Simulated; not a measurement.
A barrier at the coupled-cluster level

Start structure (CH$_{6}$AlClO, closed shell), relaxed at PBE0-D4/def2-TZVP:

| atom | x (Å) | y (Å) | z (Å) |
| --- | --- | --- | --- |
| Al1 | -0.3680 | -0.4585 | 0.3667 |
| H2 | -0.1541 | -2.0112 | 0.6487 |
| C3 | -0.6996 | 0.2632 | -1.4089 |
| Cl4 | -1.2730 | 0.6300 | 2.0012 |
| H5 | 2.0188 | -0.5694 | 1.2019 |
| O6 | 1.4723 | 0.1593 | 0.8847 |
| H7 | -0.0230 | -0.1663 | -2.1544 |
| H8 | -0.5818 | 1.3504 | -1.4352 |
| H9 | -1.7205 | 0.0428 | -1.7364 |
| H10 | 1.3288 | 0.7596 | 1.6317 |

The step: CH₄AlCl ([CH3][AlH][Cl]) + H₂O → CH₄AlClO ([CH3][Al]([OH])[Cl]) + H₂; bonds formed: H2–H5; dative contacts that become bonds: Al1–O6; bonds broken: Al1–H2, H5–O6. Computed with an electronic-structure code (basis: def2-TZVPP and def2-QZVPP); correlated methods freeze the cores. Extrapolation: Hartree–Fock as exp(−7.88 √X), correlation as X^−2.97. Energies below are by CCSD(T) at an estimated basis limit (MP2 extrapolated from triple and quadruple zeta, plus CCSD(T) − MP2 in triple zeta).

Question: What are the electronic barrier and the energy of the step, from the start structure to the end structure? (To be estimated.)

Answer: By the calculation: Barrier 74.7 kJ/mol; step energy -36.8 kJ/mol (downhill); reverse barrier, their difference, 111.4 kJ/mol. Barrier and step energy count from the start structure, the reverse barrier from the end structure.

The saddle point: One imaginary mode of 1214i cm⁻¹.
```csv
pair,start (Å),saddle (Å),end (Å)
Al1–O6,2.01,1.85,1.69
H2–H5,2.67,1.07,0.75
Al1–H2,1.59,1.76,2.48
H5–O6,0.96,1.23,2.81
```

Zero-point energy (harmonic, PBE0-D4): ZPE is 182.4 kJ/mol at the start and 172.4 kJ/mol at the saddle, so the barrier goes from 74.7 to 64.7 kJ/mol.

First-order rate constant out of the start structure at 498 K by transition-state theory, with harmonic vibrational free energies alone and no tunnelling: ΔA‡ = 70.1 kJ/mol, so k = (kB T/h) exp(−ΔA‡/kB T) ≈ 10^6 s⁻¹ (an order of magnitude at best: rotation, the number of equivalent paths and anharmonicity are left out).

The T1 diagnostic stays at or below 0.011.

The step is the kind of ligand exchange by which a precursor binds to a hydroxyl group, or is hydrolysed, in atomic layer deposition of oxides.

Labels in which every atom is bracketed show which atoms are joined, not bond orders.

For scale, one of the runs: CCSD(T)/def2-TZVPP, 230 basis functions, launched by `dft run in.yaml --threads 4 --pin off --events-out ev --progress --plain --max-ram 9574MiB`. Hardware: 4 CPU threads of an Intel Xeon, shared host. Wall time 100 s; peak host memory 3.8 GiB.
